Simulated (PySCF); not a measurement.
## Mayer bond orders and bond lengths

C(SiH3)4, CH₁₂Si₄.
Z-matrix (Å and degrees, PBE0-D3(BJ)/def2-SVP geometry), rows numbered from 1:
```
C 
Si  1  1.8914
Si  1  1.8914  2  109.41
Si  1  1.8920  2  109.36  3   120.15
Si  1  1.8910  2  109.37  3  -119.89
H   2  1.4956  1  110.21  3   -61.21
H   2  1.4955  1  110.20  3    58.83
H   2  1.4955  1  110.20  3   178.84
H   3  1.4949  1  110.27  2  -179.55
H   3  1.4955  1  110.08  2   -59.59
H   3  1.4956  1  110.15  2    60.43
H   4  1.4955  1  110.16  2   -59.97
H   4  1.4956  1  110.07  2    59.96
H   4  1.4955  1  110.22  2  -179.92
H   5  1.4956  1  110.19  2   -60.91
H   5  1.4952  1  110.24  2   179.05
H   5  1.4957  1  110.18  2    59.11
```

Bond orders from the PBE0/pcSseg-1 density (PySCF). Geometry: PBE0-D3(BJ)/def2-SVP; no solvent, vibrations or thermal averaging.

**Question.** Set the Mayer orders of the bonds beside their lengths.

**Answer.** 
```
   bond  length (Å)  Mayer order
 C1–Si2       1.891        0.850
 C1–Si3       1.891        0.850
 C1–Si4       1.892        0.849
 C1–Si5       1.891        0.850
 Si2–H6       1.496        0.951
 Si2–H7       1.496        0.951
 Si2–H8       1.496        0.951
 Si3–H9       1.495        0.951
Si3–H10       1.496        0.951
Si3–H11       1.496        0.951
Si4–H12       1.496        0.951
Si4–H13       1.496        0.951
Si4–H14       1.496        0.951
Si5–H15       1.496        0.951
Si5–H16       1.495        0.951
Si5–H17       1.496        0.951
```

**Question.** Sum the orders of all bonds at each heavy atom with more than one neighbour.

**Answer.** C1 3.399, Si2 3.703, Si3 3.703, Si4 3.702, Si5 3.703. Orders between atoms that aren't bonded are not in these sums.

Mayer orders depend on the basis set.

The PBE0/pcSseg-1 NMR shielding run behind this (17 atoms in its input) took 69 s on one thread of AMD EPYC, with a peak memory of 1.1 GiB. The host was shared with other jobs.
